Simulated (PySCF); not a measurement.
C₃H₃BF₂Se.
SMILES: `C1([Se]CC=1F)BF`

Torsions of this conformer, `[F:1][BH:2][C:3]1=[C:4]([F:5])[CH2:6][Se:7]1`: F1–B2–C3–C4 -179°.

The closed-shell ground state was solved at several levels (PySCF, density fitting, gas phase). Isolated species at its PBE0-D3(BJ)/def2-SVP geometry (one conformer only). The calculation is non-relativistic and has no spin–orbit coupling, an omission that weighs most on selenium.

```csv
level,basis functions,total energy (Eh),HOMO (eV),LUMO (eV),gap (eV),dipole (D)
BHandHLYP/pcSseg-1,158,-2741.7500,-7.29,-0.85,6.44,2.35
OPBE/pcSseg-1,158,-2742.4649,-5.23,-2.63,2.60,2.33
PBE0/def2-SVP,131,-2741.0266,-6.23,-1.77,4.46,2.29
KT2/pcSseg-1,158,-2756.4565,-5.26,-2.72,2.54,2.32
PBE0/pcSseg-2,321,-2741.7579,-6.37,-1.92,4.45,2.36
KT3/pcSseg-1,158,-2755.4240,-5.24,-2.67,2.57,2.27
PBE0/cc-pVTZ,265,-2741.7454,-6.32,-1.84,4.48,2.32
PBE0/STO-3G,51,-2710.4282,-3.52,1.40,4.92,1.58
BLYP/pcSseg-1,158,-2741.9199,-5.01,-2.55,2.46,2.28
PBE0/cc-pVDZ,126,-2741.5650,-6.18,-1.70,4.48,2.29
PBE0/6-31G*,122,-2741.2705,-6.12,-1.54,4.58,2.31
B97-D/pcSseg-1,158,-2742.9646,-5.17,-2.60,2.57,2.31
B3LYP/pcSseg-1,158,-2741.9818,-6.09,-2.05,4.04,2.31
```

(1) What might PBE0/aug-cc-pVDZ (201 basis functions) give for the same quantities?

(2) Over all these levels, which gives the widest orbital gap and which the narrowest?

(3) How much does the basis alone move the frontier levels among the 7 PBE0 rows (the withheld one included)?

(4) In the pcSseg-1 basis, how does the gap go with the fixed share of exact exchange?

(5) How far do the dipole and the HOMO energy spread over the levels?

## Answers

(1) Total energy -2741.5893 Eh, HOMO -6.35 eV, LUMO -1.94 eV, gap 4.41 eV, dipole 2.31 D.

(2) BHandHLYP/pcSseg-1 (global hybrid, 50 % exact exchange) has the widest, 6.44 eV, and BLYP/pcSseg-1 (GGA) the narrowest, 2.46 eV. The two share the basis. From the narrowest to the widest the HOMO moves by -2.28 eV and the LUMO by +1.70 eV.

(3) The HOMO by 2.85 eV and the LUMO by 3.34 eV. By rising basis size (HOMO, LUMO in eV): STO-3G -3.52, 1.40; 6-31G* -6.12, -1.54; cc-pVDZ -6.18, -1.70; def2-SVP -6.23, -1.77; aug-cc-pVDZ -6.35, -1.94; cc-pVTZ -6.32, -1.84; pcSseg-2 -6.37, -1.92.

(4) BLYP (0 %) 2.46 eV; KT2 (0 %) 2.54 eV; B97-D (0 %) 2.57 eV; KT3 (0 %) 2.57 eV; OPBE (0 %) 2.60 eV; B3LYP (20 %) 4.04 eV; BHandHLYP (50 %) 6.44 eV. Each rise in the share widens the gap here.

(5) The dipole runs from 1.58 to 2.36 D (mean 2.26 D) and the HOMO from -7.29 to -3.52 eV.

The pairwise dispersion term of B97-D wasn't added to the energies; at a given geometry it leaves orbitals and properties as they are.

Timing: 14 timed runs behind this (inputs of 10 atoms) took 5.4 to 59 s of wall time each (median 22 s), on one thread of Arm Neoverse V1. For example: PBE0/STO-3G NMR shielding, 5.4 s; B3LYP/pcSseg-1 NMR shielding, 15 s; PBE0/cc-pVDZ NMR shielding, 15 s; KT2/pcSseg-1 NMR shielding, 22 s; B97-D/pcSseg-1 NMR shielding, 23 s; PBE0/pcSseg-2 NMR shielding, 59 s. Each time covers all that its run computed. The hosts were shared with other jobs, which can slow a run.
